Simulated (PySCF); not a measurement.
Screening by computed properties: pick the candidate that meets the target.

Species are written as SMILES; each is one conformer at its optimised geometry, gas phase, non-relativistic unless stated. Electronic properties by PySCF.

The conformers computed, where there is a choice (atom-mapped SMILES and torsion angles):
- `[CH3:1][PH2+:2][c:3]1[cH:4][cH:5][s:6][cH:7]1`: C1–P2–C3–C4 180°
- `[CH3:1][PH:2][c:3]1[cH:4][cH:5][c:6]([F:7])[cH:8][cH:9]1`: C1–P2–C3–C4 -72°
- `[CH3:1][PH2+:2][c:3]1[cH:4][cH:5][cH:6][s:7]1`: C1–P2–C3–C4 -148°
- `[SiH3:1][O:2][CH:3]1[CH2:4][O:5][CH2:6]1`: Si1–O2–C3–C4 -72°
- `[CH2:1]=[C:2]([Cl:3])[CH2:4][O:5][C:6](=[O:7])[O:8][CH3:9]`: C1–C2–C4–O5 0°, C2–C4–O5–C6 180°, C4–O5–C6–O7 0°, O5–C6–O8–C9 180°
- `[CH3:1][C:2](=[O:3])[CH2:4][S:5][C:6]1=[C:7]([F:8])[CH2:9]1`: C1–C2–C4–S5 48°, C2–C4–S5–C6 69°, C4–S5–C6–C7 6°
- `[CH:1]#[C:2][SiH2:3][SH:4]`: H–S4–Si3–C2 -59°

Question: Wanted: electronic spatial extent ⟨r²⟩ about the centre of nuclear charge below 1000 bohr² (PBE0/def2-SVPD) and lowest triplet excitation (Tamm–Dancoff) below 3.9 eV (TDA PBE0/def2-SVPD), at GFN2-xTB geometries. Which candidate meets both?
A. `FC1(Cl)C=C1`
B. `C1C(CO1)O[SiH3]`
C. `[SiH3]C=C=S`
D. `C[PH2+]c1cccs1`
E. `CPc1ccc(F)cc1`
F. `C(COC(=O)OC)(=C)Cl`
G. `C[PH2+]c1ccsc1`

Answer: C. Computed values:
| species | electronic spatial extent ⟨r²⟩ about the centre of nuclear charge | lowest triplet excitation (Tamm–Dancoff) |
| --- | --- | --- |
| FC1(Cl)C=C1 | 443 bohr² | 4.73 eV |
| [SiH3]C=C=S | 687 bohr² | 2.48 eV |
| C1C(CO1)O[SiH3] | 859 bohr² | 6.21 eV |
| C[PH2+]c1cccs1 | 1138 bohr² | 3.57 eV |
| C[PH2+]c1ccsc1 | 1249 bohr² | 3.81 eV |
| CPc1ccc(F)cc1 | 1661 bohr² | 3.93 eV |
| C(COC(=O)OC)(=C)Cl | 2129 bohr² | 4.25 eV |

Question: Wanted: smallest rotational constant above 2.4 GHz (GFN2-xTB) and HOMO–LUMO gap above 6 eV (PBE0/def2-SVPD), at GFN2-xTB geometries. Which candidate meets both?
A. `FC1(Cl)C=C1`
B. `c1c([PH2+]C)csc1`
C. `CPc1ccc(F)cc1`
D. `[SiH3]OC1COC1`
E. `C#C[SiH2]S`
F. `S(CC(C)=O)C1=C(C1)F`
G. `S=C=C[SiH3]`

Answer: A. Computed values:
```csv
species,smallest rotational constant,HOMO–LUMO gap
CPc1ccc(F)cc1,0.660 GHz,5.92 eV
S(CC(C)=O)C1=C(C1)F,0.793 GHz,5.42 eV
c1c([PH2+]C)csc1,0.877 GHz,6.19 eV
[SiH3]OC1COC1,1.404 GHz,7.41 eV
S=C=C[SiH3],1.659 GHz,4.57 eV
C#C[SiH2]S,1.975 GHz,6.76 eV
FC1(Cl)C=C1,2.780 GHz,7.28 eV
```

Question: Wanted: dipole moment between 1.7 D and 1.9 D (PBE0/def2-SVPD) and static isotropic polarisability below 80 au (PBE0/def2-SVPD), at GFN2-xTB geometries. Which candidate meets both?
A. `C=C(Cl)COC(=O)OC`
B. `CC(=O)CSC1=C(F)C1`
C. `c1cc(ccc1F)PC`
D. `[SiH3]OC1COC1`

Answer: D. Computed values:
```
          species  dipole moment  static isotropic polarisability
    c1cc(ccc1F)PC         1.52 D                         106.7 au
    [SiH3]OC1COC1         1.79 D                          67.2 au
 C=C(Cl)COC(=O)OC         1.99 D                          86.1 au
CC(=O)CSC1=C(F)C1         2.87 D                          93.0 au
```

Question: Wanted: lowest singlet excitation between 4.5 eV and 5.3 eV (TDDFT PBE0/def2-SVPD) and HOMO energy below -8 eV (PBE0/def2-SVPD), at GFN2-xTB geometries. Which candidate meets both?
A. `FC1(Cl)C=C1`
B. `[SiH3]OC1COC1`
C. `CPc1ccc(F)cc1`
D. `CC(=O)CSC1=C(F)C1`
E. `C[PH2+]c1cccs1`
F. `O(C(=O)OCC(Cl)=C)C`
G. `c1(cscc1)[PH2+]C`

Answer: E. Computed values:
| species | lowest singlet excitation | HOMO energy |
| --- | --- | --- |
| CC(=O)CSC1=C(F)C1 | 4.09 eV | -6.45 eV |
| CPc1ccc(F)cc1 | 4.89 eV | -6.64 eV |
| C[PH2+]c1cccs1 | 5.16 eV | -11.58 eV |
| c1(cscc1)[PH2+]C | 5.38 eV | -11.44 eV |
| FC1(Cl)C=C1 | 5.68 eV | -8.24 eV |
| [SiH3]OC1COC1 | 6.41 eV | -7.43 eV |
| O(C(=O)OCC(Cl)=C)C | 6.64 eV | -7.65 eV |

Timing: 9 timed runs behind this (TDDFT PBE0/def2-SVPD; inputs of 7 to 17 atoms) took 6.2 s to 1.7 min of wall time each (median 50 s), on one thread of various Arm Neoverse and Intel Xeon processors (where recorded). Some hosts were shared, so the times are rough.
